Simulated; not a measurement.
Results of a calculation; reference values are marked as such.
Cm13+, configuration [Hg] 5f1 6p2.

Code: a radial shooting solver on a logarithmic mesh with Libxc functionals. Model: non-relativistic Kohn-Sham, PBE, spin-polarised, spherical densities, point nucleus; open shells are filled with parallel spins first (spin-orbit coupling, left out, can overturn this in heavy ions); relativity is left out, which matters for an element this heavy.

Energy parts (hartree):
| part | energy |
|---|---|
| total | -28350.5142 |
| kinetic | 28345.5322 |
| electron-nucleus | -66537.9537 |
| Hartree | 10299.3094 |
| exchange-correlation | -457.4020 |

Orbitals (lengths in bohr, moments of r in powers of bohr; <r^-3> diverges for s and p1/2):
| orbital | occ. | eigenvalue (hartree) | <r> | <r^-3> |
|---|---|---|---|---|
| 1s up | 1 | -4041.768 | 0.01575 | - |
| 1s down | 1 | -4041.762 | 0.01575 | - |
| 2s up | 1 | -714.2994 | 0.06580 | - |
| 2s down | 1 | -714.2962 | 0.06580 | - |
| 2p up | 3 | -692.3658 | 0.05546 | 32140 |
| 2p down | 3 | -692.3609 | 0.05546 | 32140 |
| 3s up | 1 | -189.0423 | 0.1633 | - |
| 3s down | 1 | -189.0297 | 0.1633 | - |
| 3p up | 3 | -178.2223 | 0.1546 | 7345 |
| 3p down | 3 | -178.2097 | 0.1546 | 7345 |
| 3d up | 5 | -158.0063 | 0.1338 | 1343 |
| 3d down | 5 | -157.9961 | 0.1338 | 1343 |
| 4s up | 1 | -55.09212 | 0.3454 | - |
| 4s down | 1 | -55.08294 | 0.3454 | - |
| 4p up | 3 | -50.02018 | 0.3440 | 1941 |
| 4p down | 3 | -50.01028 | 0.3440 | 1941 |
| 4d up | 5 | -40.54583 | 0.3384 | 328.1 |
| 4d down | 5 | -40.53496 | 0.3383 | 328.1 |
| 4f up | 7 | -27.37539 | 0.3214 | 86.74 |
| 4f down | 7 | -27.36196 | 0.3214 | 86.76 |
| 5s up | 1 | -18.45887 | 0.6933 | - |
| 5s down | 1 | -18.41237 | 0.6927 | - |
| 5p up | 3 | -16.39934 | 0.7160 | 505.3 |
| 5p down | 3 | -16.35065 | 0.7151 | 506.6 |
| 5d up | 5 | -12.73036 | 0.7714 | 75.20 |
| 5d down | 5 | -12.67533 | 0.7694 | 75.58 |
| 5f up | 1 | -8.25102 | 0.9087 | 14.57 |
| 6s up | 1 | -8.22443 | 1.316 | - |
| 5f down | 0 | -8.17789 | 0.9034 | 14.77 |
| 6s down | 1 | -8.10054 | 1.316 | - |
| 6p up | 2 | -7.43421 | 1.384 | 146.6 |
| 6p down | 0 | -7.31126 | 1.387 | 146.2 |
| 6d up | 0 | -6.07021 | 1.542 | 21.43 |
| 6d down | 0 | -5.95700 | 1.552 | 21.00 |
| 7s up | 0 | -4.68191 | 2.183 | - |
| 7s down | 0 | -4.61878 | 2.191 | - |

The highest occupied level is 6p up at -202.30 eV. The configuration is held as typed, so some empty levels lie below it. The density falls to 0.001 e/bohr^3 at r = 2.57 bohr. For comparison, the ionisation energy in NIST's Atomic Spectra Database is 235 eV (theoretical). In exact Kohn-Sham theory the highest level is minus the ionisation energy, but local and semilocal functionals leave it too shallow, through self-interaction and a potential that decays too fast; potentials with the right tail come closer. Summed over all electrons, <r^2> = 24.73 bohr^2, which gives a Langevin (diamagnetic) susceptibility term of -19.6 x 10^-6 cm^3/mol. Virial ratio -V/T = 2.00018. The electron density at the nucleus is 6.397e+05 e/bohr^3. The spin density at the nucleus is -2.1173 e/bohr^3 (1s -0.4461, 2s -0.0407, 3s -0.1349, 4s -0.0149, 5s -0.9327, 6s -0.5481).

Timing: the calculation behind this took 0.28 s of wall time on one thread (processor not recorded).
